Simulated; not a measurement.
The holmium ion Ho2+, configuration [Xe] 4f11. Calculated with a radial shooting solver on a logarithmic mesh with Libxc functionals: scalar-relativistic Kohn-Sham, PBE, spin-polarised, spherical densities, finite nucleus; open shells are filled with parallel spins first (spin-orbit coupling, left out, can overturn this in heavy ions); Fermi nuclear charge, rms radius 5.2022 fm.

Unscreened Slater integrals over Kohn-Sham orbitals (eV). They are taken over the spin-up orbitals. Empty in this configuration: 6s.

\begin{tabular}{lr}
integral & value \\ \hline
F0(4f,4f) & 30.922 \\
F2(4f,4f) & 14.293 \\
F4(4f,4f) & 8.8926 \\
F6(4f,4f) & 6.3771 \\
F0(4f,5p) & 19.519 \\
F2(4f,5p) & 6.6764 \\
G2(4f,5p) & 3.6451 \\
G4(4f,5p) & 2.7580 \\
F0(4f,5s) & 22.172 \\
G3(4f,5s) & 4.2580 \\
F0(4f,6s) & 9.5345 \\
G3(4f,6s) & 0.40211 \\
F0(5p,5p) & 16.318 \\
F2(5p,5p) & 8.7600 \\
F0(5p,5s) & 17.574 \\
G1(5p,5s) & 11.663 \\
F0(5p,6s) & 9.0414 \\
G1(5p,6s) & 0.79420 \\
F0(5s,5s) & 19.252 \\
F0(5s,6s) & 9.2120 \\
G0(5s,6s) & 0.42234 \\
F0(6s,6s) & 7.3549 \\
\end{tabular}

Derived for the open shells (J is the average intra-shell exchange parameter used in DFT+U). 4f: F4/F2 = 0.622, F6/F2 = 0.446, J = (286 F2 + 195 F4 + 250 F6)/6435 = 1.152 eV.

The run behind this took 0.28 s on one thread (processor not recorded).
